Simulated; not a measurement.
Question: Calculated with a radial shooting solver on a logarithmic mesh with Libxc functionals: non-relativistic Kohn-Sham, LDA (Slater exchange, VWN5 correlation), spin-polarised, spherical densities, point nucleus; open shells are filled with parallel spins first (spin-orbit coupling, left out, can overturn this in heavy ions). Response by self-consistent Sternheimer equations with the Hartree and adiabatic LDA kernel. Estimate the static dipole polarisabilities of Ge3+ ([Ar] 3d10 4s1) and Kr7+ ([Ar] 3d10 4s1) and the C6 coefficients of the three pairs.

Answer: alpha = 6.013 and 1.786 bohr^3; C6 = 14.48 (Ge3+-Ge3+), 5.495 (Ge3+-Kr7+), 2.181 (Kr7+-Kr7+) hartree bohr^6.

Of two timed runs behind this, the shorter took 0.53 s of wall time and the longer 0.54 s, on one thread (processor not recorded).
